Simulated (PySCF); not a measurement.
# SMILES c12c(SC)cccc1nn[se]2, C$_{7}$H$_{6}$N$_{2}$SSe

Geometry (Å), atoms numbered from 1 in this order:
```xyz
17

C     3.3832    0.0659   -0.1726
S     2.2165    1.4257   -0.0227
C     0.6728    0.6149    0.1870
C     0.4762   -0.7654    0.2083
C    -0.8024   -1.3229    0.3817
C    -1.9185   -0.5217    0.5380
C    -1.7377    0.8682    0.5188
N    -2.7643    1.7804    0.6642
N    -2.4991    2.9835    0.6333
Se   -0.5933    3.2846    0.3726
C    -0.4580    1.4406    0.3455
H     3.4013   -0.5545    0.7352
H     3.1727   -0.5546   -1.0557
H     4.3682    0.5353   -0.2984
H     1.3264   -1.4377    0.0884
H    -0.9059   -2.4099    0.3915
H    -2.9202   -0.9302    0.6741
```

Computed, not measured: quadratic response CAM-B3LYP/aug-cc-pVDZ first hyperpolarisability, Taylor convention, gas phase in PySCF 2.14.0. Geometry: PBE0-D3(BJ)/def2-SVP.

The calculation is non-relativistic, which matters for the atoms heavier than Zn.

Task: Give the tensor of the second harmonic β(−2ω;ω,ω) at 1064 nm in the axes of these coordinates.

Result: In au, Taylor convention; rows are the first index (the induced dipole):
|  | xx | yy | zz | xy | xz | yz |
| --- | --- | --- | --- | --- | --- | --- |
| x | +300.1 | +22.5 | -49.1 | +96.7 | -55.2 | -24.2 |
| y | +104.5 | -118.7 | -88.9 | +73.9 | -26.0 | -10.0 |
| z | -54.5 | -3.1 | +20.8 | -24.1 | -44.3 | -82.3 |

Norm of βᵢ = ⅓ Σⱼ (βᵢⱼⱼ + βⱼᵢⱼ + βⱼⱼᵢ): 330.6 au, hyper-Rayleigh value 159.0 au.

Time and hardware: the PySCF run behind this (17 atoms in its input) took 2.2 min of wall time on one thread of Intel Xeon Platinum 8488C, with a peak memory of 1.6 GiB. The host was shared, so the time is rough.
